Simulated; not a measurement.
Consider the β-hydride elimination: `CC(C)[O][GaH][F]` → `[F][GaH2]` + acetone.

Program: an electronic-structure code. Geometries: PBE0-D4/def2-TZVP. ΔE: electronic, gas phase. CCSD(T)/CBS is the MP2 limit (def2-TZVPP, def2-QZVPP) plus CCSD(T) − MP2 in def2-TZVPP, frozen cores. DFT in def2-TZVPP. B3LYP here is the variant with VWN-RPA as its local correlation; programs differ in this. For Ga outer-core shells are correlated without core-valence functions, which leaves a few kJ/mol of doubt a bond. Scalar relativity is left out up to krypton. Each species was taken in one conformer, which may not be the lowest.

```
           species  B3LYP-D4 energy (Eh)
`CC(C)[O][GaH][F]`           -2219.32250
       `[F][GaH2]`           -2026.02648
         `CC(C)=O`            -193.24903
```

**Question.** Work out ΔE.

**Answer.** ΔE = (-2026.02648) + (-193.24903) − (-2219.32250) = 0.04699 Eh = +123.4 kJ/mol. CCSD(T)/CBS gives +140.6 kJ/mol.

Largest T1 diagnostic among the species: 0.014.

From PBE to PBE0 (25 % exact exchange), in def2-TZVPP and without D4, ΔE moves by +11.1 kJ/mol. The D4 term adds +19.8 kJ/mol with B3LYP and +10.9 kJ/mol with PBE0; it sums over pairs of atoms, weighted by their polarisabilities, and B3LYP, whose exchange is more repulsive, gets the larger term.

Wall times of runs on species here (4 to 14 atoms): B3LYP-D4/def2-TZVPP single point (3 runs), 2.4 to 4.8 s each on 2 threads, plus one NVIDIA H100 GPU for one of the runs; PBE0-D4/def2-TZVP vibrational analysis (2 runs), 27 s to 2.3 min each on 2 threads. The processor was AMD EPYC 7R13 (where recorded). Some hosts and some GPUs were shared, and the program was a development build.
